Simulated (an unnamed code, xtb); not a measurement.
CHGaN+: which of two structures lies lower

Structure X is a singlet given by its coordinates and structure Y is a singlet given by its coordinates. Both are gas-phase species (loosely bound parts included), relaxed with PBE0-D3(BJ)/pcseg-1.

X (Å):

```yaml
atoms:
  - { symbol: C, position_ang: [0.0000, 0.0000, -0.9023] }
  - { symbol: Ga, position_ang: [0.0000, 0.0000, 2.6413] }
  - { symbol: N, position_ang: [0.0000, 0.0000, 0.2461] }
  - { symbol: H, position_ang: [0.0000, 0.0000, -1.9851] }
```

Close contacts (Å): C1–N3 1.15, Ga2–N3 2.40, C1–H4 1.08.

Y (Å):

```xyz
4

C     0.0000    0.0000   -0.1941
Ga    0.0000    0.0000   -2.7391
N     0.0000    0.0000    0.9610
H     0.0000    0.0000    1.9722
```

Close contacts (Å): C1–Ga2 2.55, C1–N3 1.16, N3–H4 1.01.

Energies in hartree; the thermal terms are from PBE0-D3(BJ)/pcseg-1 harmonic frequencies (ideal gas, rigid rotor, one conformer each, 298.15 K, 1 atm) and include the zero-point energy:

|  | X | Y |
| --- | --- | --- |
| E, CCSD(T)/def2-TZVPP | −2016.512505 | −2016.490697 |
| zero-point energy | 0.017589 | 0.017560 |
| H(298 K) − E | 0.023009 | 0.023045 |
| G(298 K) − E | −0.008232 | −0.008239 |

Q: Work out ΔE, ΔE₀, ΔH and ΔG for X → Y in kJ/mol (1 Eh = 2625.50 kJ/mol) and the equilibrium ratio [Y]/[X].

A: 1. ΔE = −2016.490697 − (−2016.512505) = +0.021808 Eh = +57.26 kJ/mol.
2. ΔE₀ = ΔE + ΔZPE = +0.021808 + (−0.000029) Eh = +57.18 kJ/mol.
3. ΔH = ΔE + (+0.000036) Eh = +57.35 kJ/mol.
4. ΔG = ΔE + (−0.000007) Eh = +57.24 kJ/mol, so ΔS = (ΔH − ΔG)/T = +0.4 J/(mol K).
5. kT = 0.9442 mEh, so K = [Y]/[X] = exp(−ΔG/kT) = exp(−23.09) ≈ 9.4 × 10^−11.

Structure X is favoured at this temperature. An error of 4 kJ/mol in ΔG would change K by a factor of 5. Mirror images and further conformers aren't counted.

Other levels gave ΔE = +57.0 (PBE0-D3(BJ)/pcseg-1); +51.6 (HF/def2-TZVPP); +66.1 (MP2/def2-TZVPP) kJ/mol. The correlated steps freeze 11 core orbitals; the filled d shell of Ga is correlated, in a basis made for valence electrons. Programs: unnamed code.

The unnamed code was a development build.
